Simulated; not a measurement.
Reactions of CH6OSi2 (`O=C[SiH2][SiH3]`).

Gas-phase electronic energies from the program, PBE0-D4/def2-TZVP geometries. CCSD(T)/CBS adds triple-zeta CCSD(T) − MP2 to the extrapolated MP2 energy (def2 sets, frozen cores). This one scheme is used for every species. def2 core potentials past Kr. For Br, Ge, Sb, Sc, Se outer-core shells are correlated without core-valence functions, which leaves a few kJ/mol of doubt a bond. Scalar relativity is left out up to krypton. One conformer a species, not always the lowest.

| reaction | HF/CBS(def2) (kcal/mol) | CCSD(T)/CBS(def2) (kcal/mol) |
| --- | --- | --- |
| `O=C[SiH2][SiH3]` + `OB(F)[SiH2]Br` → `OB(F)[SiH2][SiH3]` + `O=C[SiH2]Br` | -0.7 | -0.1 |
| `O=C[SiH2][SiH3]` + `NC(F)O[SiH3]` → `N[SiH2]C=O` + `FC([SiH3])O[SiH3]` | -10.3 | -9.0 |
| `O=C[SiH2][SiH3]` + `BBC=C` → `C=CB[SiH2][SiH3]` + `BC=O` | 1.9 | -3.3 |
| `O=C[SiH2][SiH3]` + `[SiH3][SiH2][SiH2][SiH2][GeH3]` → `[SiH3][SiH2][SiH2][SiH2][SiH2][SiH3]` + `O=[CH][GeH3]` | 5.5 | 3.3 |
| `O=C[SiH2][SiH3]` + `BC(B)=C` → `BC(=C)[SiH2][SiH3]` + `BC=O` | 6.6 | 0.8 |
| `O=C[SiH2][SiH3]` + `[SiH3][SiH2][GeH3]` → `[SiH3][SiH2][SiH2][SiH2][GeH3]` + `C=O` | -4.3 | -9.1 |
| `O=C[SiH2][SiH3]` + `[CH3][SbH][CH2]S` → `O=C[SiH2]CS` + `[CH3][SbH][SiH3]` | -14.0 | -12.0 |
| `O=C[SiH2][SiH3]` + `C[O][Sc]([NH2])[OH]` → `[NH2][Sc]([OH])[O][SiH3]` + `C[SiH2]C=O` | -54.0 | -50.0 |
| `O=C[SiH2][SiH3]` + `[SiH3]C=[Se]` → `O=C[SiH2][SiH2][SiH3]` + `C=[Se]` | 0.2 | -2.4 |
| `O=C[SiH2][SiH3]` + `F[SiH2]O[SiH2]F` → `F[SiH2]O[SiH2][SiH3]` + `O=C[SiH2]F` | 8.5 | 8.3 |

Largest T1 diagnostic: 0.021, for `BC=O`.

Wall-clock times of runs on species here (4 to 20 atoms): PBE0-D4/def2-TZVP relaxation (29 runs), 2.4 s to 2.3 min each on 2 to 4 threads, plus one NVIDIA H100 GPU for 4 of the runs; PBE0-D4/def2-TZVP vibrational analysis (19 runs), 4 s to 2.6 min each on 2 to 4 threads, plus one NVIDIA H100 GPU for 2 of the runs. They ran on various AMD EPYC, Arm Neoverse and Intel Xeon processors (where recorded). Some hosts and some GPUs were shared, and the program was a development build.
